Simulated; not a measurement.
Calculated with an electronic-structure code (gas phase, PBE0-D4/def2-TZVP geometries, no zero-point term in ΔE). CBS: MP2 limit from def2 TZ/QZ plus the TZ coupled-cluster correction, frozen cores. DFT in def2-TZVPP. B3LYP here is the variant with VWN-RPA as its local correlation; programs differ in this. Each species was taken in one conformer, which may not be the lowest.

Reaction (formal exchange of groups at the Si–Al bond): `[SiH3][AlH][S][SiH3]` + `NC(N)O` → `NC(N)(O)[SiH3]` + `[AlH2][S][SiH3]`

```json
{"level": "PBE0-D4", "ΔE (kcal/mol)": "12.2", "difference from CCSD(T)/CBS": "2.1"}
{"level": "B3LYP-D4", "ΔE (kcal/mol)": "9.7", "difference from CCSD(T)/CBS": "-0.4"}
{"level": "ωB97M-V", "ΔE (kcal/mol)": "8.4", "difference from CCSD(T)/CBS": "-1.7"}
{"level": "PBE", "ΔE (kcal/mol)": "11.9", "difference from CCSD(T)/CBS": "1.8"}
{"level": "HF/def2-TZVPP", "ΔE (kcal/mol)": "11.0", "difference from CCSD(T)/CBS": "0.9"}
{"level": "MP2/def2-TZVPP", "ΔE (kcal/mol)": "8.8", "difference from CCSD(T)/CBS": "-1.3"}
{"level": "CCSD(T)/def2-TZVPP", "ΔE (kcal/mol)": "10.4", "difference from CCSD(T)/CBS": "0.3"}
{"level": "HF/def2-QZVPP", "ΔE (kcal/mol)": "10.8", "difference from CCSD(T)/CBS": "0.7"}
{"level": "HF/CBS(def2)", "ΔE (kcal/mol)": "10.8", "difference from CCSD(T)/CBS": "0.7"}
{"level": "MP2/CBS(def2)", "ΔE (kcal/mol)": "8.4", "difference from CCSD(T)/CBS": "-1.7"}
{"level": "CCSD(T)/CBS", "ΔE (kcal/mol)": "10.1", "difference from CCSD(T)/CBS": "0"}
```

Largest T1 diagnostic among the species: 0.013.

CCSD(T)/CBS has its own doubt, a few kJ/mol and more with outer-core shells, so smaller differences from it don't rank the levels.

Wall times of runs on species here (8 to 13 atoms): PBE0-D4/def2-TZVPP single point (4 runs), 2.1 to 3.5 s each; B97M-V/def2-TZVPP single point (3 runs), 5.5 to 9 s each; PBE0-D4/def2-TZVP relaxation (4 runs), 18 to 65 s each; PBE0-D4/def2-TZVP vibrational analysis (3 runs), 71 s to 2.1 min each. They ran on 2 to 4 threads of various AMD EPYC, Arm Neoverse and Intel Xeon processors. The hosts were shared, and the program was a development build.
